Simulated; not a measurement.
The numbers below are computed, except where a source is named.
All-electron atom: Kr V in [Ar] 3d9.5 4s2 4p2 5p0.5 (fractional occupations, a model configuration).

Level of theory: Dirac Kohn-Sham, PBE, spin-unpolarised, spherical densities, finite nucleus; open shells fill j = l - 1/2 first; Fermi nuclear charge, rms radius 4.1884 fm (a radial shooting solver on a logarithmic mesh with Libxc functionals).

Energy parts (hartree):
total: -2783.69645
kinetic: 2859.10854
electron-nucleus: -6648.85805
Hartree: 1100.36310
exchange-correlation: -94.31003

Orbitals (lengths in bohr, moments of r in powers of bohr; <r^-3> diverges for s and p1/2; r(max) is where P^2 peaks; r(90%) holds 90 % of the orbital's charge):
orbital  occ.  eigenvalue (hartree)  r(90%)   r(max)   <r^-3>     <r^2>  small-component weight
1s1/2       2             -522.7362  0.0742  0.02708        -  0.002318                1.71e-02
2s1/2       2             -71.09363   0.284   0.1543        -   0.03964                3.39e-03
2p1/2       2             -64.50084   0.257   0.1211        -   0.03038                3.39e-03
2p3/2       4             -62.52218   0.263   0.1244     1428   0.03181                3.30e-03
3s1/2       2             -12.18846   0.783   0.4660        -    0.3195                8.40e-04
3p1/2       2              -9.85740   0.806   0.4559        -    0.3277                7.89e-04
3p3/2       4              -9.56187   0.821   0.4646    215.4    0.3401                7.67e-04
3d3/2       4              -5.50137   0.882   0.4065    28.46    0.3589                6.53e-04
3d5/2     5.5              -5.45185   0.887   0.4091    27.49    0.3635                6.47e-04
4s1/2       2              -2.85365    2.02    1.261        -     2.201                1.73e-04
4p1/2       2              -2.25307    2.25    1.368        -     2.681                1.45e-04
4p3/2       0              -2.21376    2.28    1.390    28.88     2.760                1.42e-04
4d3/2       0              -1.33836    3.00    1.734    2.673     4.625                9.12e-05
4d5/2       0              -1.33377    3.02    1.742    2.596     4.658                9.08e-05
5s1/2       0              -1.13101    4.28    2.894        -     10.25                5.47e-05
5p1/2     0.5              -0.94795    4.78    3.243        -     12.76                4.67e-05
5p3/2       0              -0.93778    4.83    3.280    7.493     13.03                4.60e-05
4f5/2       0              -0.69699    4.79    2.768  0.09197     11.59                2.91e-05
4f7/2       0              -0.69692    4.79    2.768  0.09184     11.60                2.91e-05
6p1/2       0              -0.52033    8.10    5.975        -     37.92                2.44e-05
6p3/2       0              -0.51582    8.16    6.025    3.327     38.52                2.42e-05

The highest occupied level is 5p1/2 at -25.795 eV. The configuration is held as typed, so some empty levels lie below it. Summed over all electrons, <r^2> = 22.51 bohr^2, which gives a Langevin (diamagnetic) susceptibility term of -17.8 x 10^-6 cm^3/mol. The electron density at the nucleus is 4.945e+04 e/bohr^3. The density falls to 0.001 e/bohr^3 at r = 3.82 bohr.

Cost: the calculation behind this needed 0.16 s on one thread (processor not recorded).
